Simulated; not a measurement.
Ag(pzH)Br (C₃H₄AgBrN₂). Charge 0, multiplicity 1. Geometry PBE0-D4/def2-SVP; atoms count from 1.

```xyz
11

Ag   -1.669    1.730   -1.164
Br   -3.072    3.304   -2.312
C    -0.565   -0.374    0.928
C     0.562   -1.168    1.198
C     1.442   -0.887    0.169
N    -0.381    0.335   -0.182
N     0.834    0.013   -0.626
H    -1.496   -0.283    1.483
H     0.713   -1.852    2.029
H     2.441   -1.257   -0.051
H     1.190    0.439   -1.472
```

In the def2 sets Ag takes a core potential; there is no spin–orbit coupling. Another isomer (singlet) lies 0.22 eV lower at PBE0-D4/def2-TZVP; other spin states weren't run for this one.

Question: Estimate the Mulliken populations from the PBE0/def2-TZVP orbitals of the program.

Answer: 
```tsv
atom	charge (e)	d electrons
Ag1	0.19	9.85
Br2	-0.48	–
C3	-0.08	–
C4	-0.13	–
C5	-0.07	–
N6	-0.10	–
N7	-0.09	–
H8	0.16	–
H9	0.16	–
H10	0.17	–
H11	0.27	–
```
Mulliken values depend strongly on the basis.

Question: And the Mayer bond orders between heavy atoms (over 0.3)?

Answer: Ag1–Br2 0.94 (2.40 Å); Ag1–N6 0.43 (2.14 Å); C3–C4 1.39 (1.40 Å); C3–N6 1.50 (1.33 Å); C4–C5 1.53 (1.38 Å); C5–N7 1.30 (1.35 Å); N6–N7 1.10 (1.33 Å).
